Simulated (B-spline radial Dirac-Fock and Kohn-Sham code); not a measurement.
# Scattering functions of Ge²³⁺

System: Ge²³⁺, configuration [He] 2s2 2p5.

These are calculated numbers from an atomic code on a B-spline grid; the model is Dirac-Fock orbitals of the configuration average with a finite nucleus. f₀ is the Fourier transform of the spherical electron density, S the Waller-Hartree incoherent function, and s = sin θ/λ.

```
s (Å⁻¹)     f₀      S
      0  9.000  0.000
   0.08  8.986  0.017
   0.09  8.983  0.021
   0.12  8.969  0.037
   0.14  8.958  0.051
   0.18  8.930  0.084
   0.22  8.896  0.124
   0.28  8.833  0.200
   0.34  8.755  0.293
   0.42  8.630  0.441
   0.53  8.421  0.687
   0.65  8.149  1.003
   0.81  7.727  1.485
   1.01  7.128  2.149
   1.25  6.354  2.976
   1.55  5.380  3.962
   1.93  4.259  5.025
   2.39  3.181  5.979
   2.97  2.277  6.752
   3.69  1.670  7.322
   4.58  1.322  7.769
   5.69  1.093  8.166
   7.06  0.877  8.505
```

f₀ starts at the number of electrons, 9, and has fallen to half at s ≈ 1.85 Å⁻¹. The sum of ⟨r²⟩ over the electrons is 0.2927 bohr².
